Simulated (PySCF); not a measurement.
## C$_{3}$H$_{8}$N$_{2}$Si: full NMR table

```yaml
Formula: C3H8N2Si
SMILES: C=C/C=N\N[SiH3]
InChI: InChI=1S/C3H8N2Si/c1-2-3-4-5-6/h2-3,5H,1H2,6H3/b4-3-
Point_group_of_the_computed_structure: Cs
Degrees_of_unsaturation: 2
Carbon_signals: 3
Proton_signals: 6
```

Bonds (- single, = double, # triple, : aromatic): C1=C2 1.331 Å, C2-C3 1.446 Å, C3=N4 1.278 Å, N4-N5 1.335 Å, N5-Si6 1.738 Å. C1 carries H7, H8; C2 carries H9; C3 carries H10; N5 carries H11; Si6 carries H12, H13, H14. Stereochemistry as in C=C/C=N\N[SiH3]. H7 is cis to C3; H8 is trans to C3.

PySCF calculation with geometry from GFN2-xTB and GIAO PBE0/pcSseg-1 shieldings; non-relativistic Hamiltonian, no solvent, single conformer, averaged over atoms made equivalent by symmetry, fast rotation or ring inversion.

Referencing at the same level of theory: 1H (31.72 ppm), 13C (186.93 ppm), 29Si (349.16 ppm) against TMS; 15N (267.73 ppm) vs NH3.

| carbon | δC, type | δH (multiplicity) | HMBC from (2–3 bonds) | span of the C tensor (ppm) |
| --- | --- | --- | --- | --- |
| C1 | 125.4, CH2 | H7 5.55 (m); H8 5.60 (m) | H10, H9 | 214 |
| C2 | 126.1, CH | 6.75 (m) | H10, H8, H7 | 247 |
| C3 | 139.4, CH | 6.92 (d) | H9, H8, H7 | 160 |

Other nuclei:
```csv
atoms,nucleus,environment,δ (ppm),σ (ppm)
H11,1H,hydrogen on a nitrogen bonded to O or N,5.55,26.16
H12/H13/H14,1H,hydrogen on a silicon bonded to N,4.83,26.89
Si6,29Si,"silicon bonded to N, 3 H",-56.5,405.6
N4,15N,imine nitrogen,380.1,-112.4
N5,15N,nitrogen bonded to O or N,119.0,148.7
```

- Carbon types of the structure: 2 × CH, 1 × CH2, leaving 4 H on heteroatoms.
- δC 139.4: C=N carbon.
- δC 126.1: alkene CH; an sp2 carbon of a C=C bond.
- δC 125.4: terminal =CH2 carbon; an sp2 carbon of a C=C bond.
- δH 5.60, 5.55: hydrogen on a terminal =CH2 carbon; olefinic region.
- δH 5.55: hydrogen on a nitrogen bonded to O or N; exchangeable, gas-phase position.

OH/NH shifts are gas-phase values; hydrogen bonding in solution moves them, usually downfield. Shifts are as computed. Against solution values, carbons near 30 ppm lie about +3 ppm off and those near 130 ppm about +5 ppm. Of 1211 compounds with measured shifts, 218 miss one by over three times the rms of a fit or turn the order of signals round; such compounds aren't used in these exercises. Experimental scales use liquid or dissolved standards, which lie at an offset from isolated NH3 (liquid NH3: subtract about 20 ppm). Unscaled 15N shifts of sp2 nitrogen come out 20 to 40 ppm too high even then. No couplings were computed; multiplicities are counted from neighbouring protons, with m where these are inequivalent, close in shift, in a saturated or five-membered ring or joined by F or P, and br s for small geminal =CH2 splittings.

Timing: the PBE0/pcSseg-1 NMR shielding run behind this (14 atoms in its input) needed 39 s of wall time on one thread (processor not recorded).
